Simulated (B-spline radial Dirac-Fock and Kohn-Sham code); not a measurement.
## Compton profile of Ra⁸⁴⁺

System: Ra⁸⁴⁺, configuration [He] 2s2.

Calculated with a radial finite-basis atomic code, using the impulse approximation on Dirac-Fock densities. pz is in atomic units of momentum; subshell profiles are per electron, for a selection of subshells; open shells are spread over both j values by their weights.

```
 pz   J total  J 1s1/2   J 2s1/2
  7   0.06221  0.00779    0.0233
 10   0.05535  0.00768    0.0200
 15   0.04253  0.00740    0.0139
 20   0.03103  0.00703   0.00849
 30   0.01717  0.00612   0.00246
 40   0.01201  0.00511  0.000892
 60  0.007970  0.00328  0.000705
100  0.003068  0.00121  0.000325
```

Q: What is the peak value J(0), and which subshell contributes most to it?

A: J(0) = 0.06994. The 2s1/2 subshell gives the largest part, 77 %.

Mean momentum ⟨p⟩ by subshell (a.u.): 1s1/2 103, 2s1/2 38.3.
